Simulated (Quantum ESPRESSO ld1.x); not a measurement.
Values are calculated unless marked as measured or tabulated.
U, 92 electrons, occupied as [Rn] 5f3 6d1 7s2. Code: ld1.x of Quantum ESPRESSO 7.5. Model: scalar-relativistic Kohn-Sham, LDA (Slater exchange, Perdew-Wang correlation), spin-polarised, spherical densities, point nucleus; open shells are filled with parallel spins first.

Normalised radial functions P(r) = r R(r), r in bohr:

r           7s up    6d up
0.001675   0.0301   0.0000
0.002307   0.0353   0.0001
0.003209   0.0402   0.0001
0.004419   0.0432   0.0003
0.006086   0.0428   0.0008
0.008381   0.0364   0.0017
0.01154    0.0215   0.0039
0.01589   -0.0030   0.0085
0.02189   -0.0339   0.0177
0.03014   -0.0600   0.0347
0.04151   -0.0616   0.0618
0.05717   -0.0210   0.0962
0.07873    0.0506   0.1216
0.1095     0.0917   0.1025
0.1508     0.0283   0.0108
0.2077    -0.0964  -0.1199
0.286     -0.1070  -0.1689
0.3938     0.0647  -0.0357
0.5424     0.1824   0.1910
0.7469     0.0125   0.2625
1.029     -0.2493   0.0458
1.417     -0.2148  -0.3114
1.951      0.1434  -0.5616
2.713      0.5004  -0.5928
3.737      0.5700  -0.4609
5.146      0.3951  -0.2763
7.087      0.1707  -0.1214
9.759      0.0423  -0.0356
13.44      0.0053  -0.0062

7s up: eigenvalue -4.613 eV, 6 radial nodes at r = 0.0154, 0.0632, 0.162, 0.356, 0.757, 1.75 bohr, <r> = 3.97 bohr, 90 % of the charge inside 5.81 bohr. 6d up: eigenvalue -2.791 eV, 3 radial nodes at r = 0.155, 0.415, 1.07 bohr, <r> = 3.18 bohr, 90 % of the charge inside 5.02 bohr.

Cost: the run behind this took 1.8 s (wall time) on one thread (processor not recorded).
